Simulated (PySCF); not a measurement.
## Atomic charges against the basis set

Species: C₄H₈BF.
Cartesian coordinates in Å at the PBE0-D3(BJ)/def2-SVP level; atoms count from 1:
```
atom  x, y, z in Å
C1    -1.212   -0.976    0.183
B2    -0.271    0.269   -0.020
C3    -0.834    1.730   -0.188
C4     1.283    0.107   -0.065
C5     1.982   -1.023    0.087
F6     1.425   -2.207    0.304
H7    -2.284   -0.732    0.154
H8    -1.001   -1.755   -0.568
H9    -0.989   -1.459    1.150
H10   -1.927    1.818   -0.111
H11   -0.372    2.408    0.552
H12   -0.523    2.130   -1.171
H13    1.918    0.986   -0.228
H14    3.075   -1.104    0.054
```

PBE0 throughout (PySCF), one geometry, spherical d and f functions. Geometry: PBE0-D3(BJ)/def2-SVP; no solvent, vibrations or thermal averaging. Atoms taken as equivalent share a column and are averaged. The first 7 of 8 kinds of atom are listed.

Mulliken charges (e):

| basis | functions | C1/C3 | B2 | C4 | C5 | F6 | H7 (×6) | H13 |
| --- | --- | --- | --- | --- | --- | --- | --- | --- |
| STO-3G | 38 | -0.338 | +0.303 | -0.222 | +0.042 | -0.050 | +0.074 | +0.073 |
| 6-31G | 70 | -0.726 | +0.612 | -0.345 | +0.121 | -0.292 | +0.171 | +0.157 |
| pcSseg-0 | 70 | -1.048 | +1.058 | -0.707 | +0.204 | -0.332 | +0.234 | +0.229 |
| 6-31G* | 100 | -0.705 | +0.438 | -0.319 | +0.156 | -0.275 | +0.179 | +0.164 |
| cc-pVDZ | 124 | -0.138 | +0.017 | -0.127 | +0.187 | -0.148 | +0.048 | +0.021 |
| def2-SVP | 124 | -0.142 | -0.059 | -0.101 | +0.198 | -0.189 | +0.057 | +0.047 |
| 6-311+G(2d,p) | 210 | -0.695 | +0.583 | -0.091 | -0.077 | -0.240 | +0.161 | +0.113 |
| aug-cc-pVDZ | 210 | +0.607 | +0.725 | +0.282 | +0.695 | -0.447 | -0.255 | -0.584 |
| def2-TZVP | 234 | -0.450 | +0.185 | -0.304 | +0.130 | -0.168 | +0.135 | +0.121 |
| IGLO-III | 290 | -0.557 | +0.510 | -0.303 | +0.170 | -0.217 | +0.125 | +0.097 |
| cc-pVTZ | 292 | -0.367 | +0.183 | -0.268 | +0.113 | -0.149 | +0.103 | +0.125 |
| pcSseg-2 | 328 | -0.191 | +0.314 | -0.329 | +0.283 | -0.240 | +0.042 | +0.046 |

IAO charges (e):

| basis | functions | C1/C3 | B2 | C4 | C5 | F6 | H7 (×6) | H13 |
| --- | --- | --- | --- | --- | --- | --- | --- | --- |
| STO-3G | 38 | -0.520 | +0.275 | -0.315 | +0.061 | -0.067 | +0.137 | +0.136 |
| 6-31G | 70 | -0.579 | +0.305 | -0.330 | +0.162 | -0.238 | +0.157 | +0.158 |
| pcSseg-0 | 70 | -0.568 | +0.284 | -0.329 | +0.172 | -0.228 | +0.155 | +0.154 |
| 6-31G* | 100 | -0.561 | +0.307 | -0.341 | +0.204 | -0.244 | +0.150 | +0.150 |
| cc-pVDZ | 124 | -0.562 | +0.302 | -0.342 | +0.201 | -0.245 | +0.151 | +0.153 |
| def2-SVP | 124 | -0.552 | +0.296 | -0.336 | +0.204 | -0.246 | +0.149 | +0.150 |
| 6-311+G(2d,p) | 210 | -0.580 | +0.308 | -0.347 | +0.201 | -0.259 | +0.157 | +0.160 |
| aug-cc-pVDZ | 210 | -0.577 | +0.307 | -0.346 | +0.201 | -0.258 | +0.156 | +0.160 |
| def2-TZVP | 234 | -0.580 | +0.308 | -0.348 | +0.206 | -0.258 | +0.157 | +0.159 |
| IGLO-III | 290 | -0.581 | +0.308 | -0.348 | +0.203 | -0.259 | +0.157 | +0.160 |
| cc-pVTZ | 292 | -0.581 | +0.307 | -0.349 | +0.205 | -0.256 | +0.157 | +0.159 |
| pcSseg-2 | 328 | -0.580 | +0.308 | -0.348 | +0.205 | -0.259 | +0.157 | +0.160 |

Some averages cover members that differ in this geometry, most widely: H7 (×6), Mulliken in aug-cc-pVDZ -0.489 to -0.129; C1/C3, Mulliken in aug-cc-pVDZ +0.582 to +0.633; H7 (×6), Mulliken in 6-311+G(2d,p) +0.143 to +0.174; H7 (×6), IAO in pcSseg-0 +0.140 to +0.167 e.

Task: Which scheme is steadiest as the basis changes?

Result: Largest range over the bases for any column: IAO 0.19 e, Mulliken 1.65 e. IAO charges move least and Mulliken charges most, counted in e. Without the minimal STO-3G basis the ranges are IAO 0.04, Mulliken 1.65 e.

Task: How much do the charges still move between the two largest bases, cc-pVTZ and pcSseg-2?

Result: At most, over all atoms: Mulliken 0.180 e, IAO 0.003 e.

Task: What do the same runs give for the total energy, the frontier levels and the dipole moment?

Result: 
| basis | energy (Eh) | HOMO (eV) | LUMO (eV) | μ (D) |
| --- | --- | --- | --- | --- |
| STO-3G | -277.9927 | -5.15 | 1.51 | 1.14 |
| 6-31G | -281.5306 | -7.65 | -1.05 | 1.50 |
| pcSseg-0 | -280.9725 | -7.92 | -1.32 | 1.65 |
| 6-31G* | -281.5869 | -7.50 | -0.95 | 1.27 |
| cc-pVDZ | -281.6105 | -7.64 | -1.15 | 1.22 |
| def2-SVP | -281.3899 | -7.74 | -1.21 | 1.27 |
| 6-311+G(2d,p) | -281.6812 | -7.84 | -1.36 | 1.25 |
| aug-cc-pVDZ | -281.6287 | -7.83 | -1.36 | 1.21 |
| def2-TZVP | -281.7050 | -7.81 | -1.32 | 1.24 |
| IGLO-III | -281.7133 | -7.84 | -1.35 | 1.22 |
| cc-pVTZ | -281.6969 | -7.78 | -1.29 | 1.23 |
| pcSseg-2 | -281.7062 | -7.85 | -1.36 | 1.25 |

The dipole is fixed by the density alone, so its range of 0.51 D shows that the density itself changes with the basis, not only its division among atoms.

Timing: 12 timed runs behind this (inputs of 14 atoms) took 2.9 to 47 s of wall time each (median 16 s), on one thread of Arm Neoverse V2 or Intel Xeon Platinum 8488C. For example: PBE0/STO-3G NMR shielding, 2.9 s; PBE0/6-31G NMR shielding, 5.6 s; PBE0/def2-SVP NMR shielding, 9.4 s; PBE0/aug-cc-pVDZ NMR shielding, 22 s; PBE0/IGLO-III NMR shielding, 34 s; PBE0/pcSseg-2 NMR shielding, 47 s. Each time covers all that its run computed. The hosts were shared with other jobs.
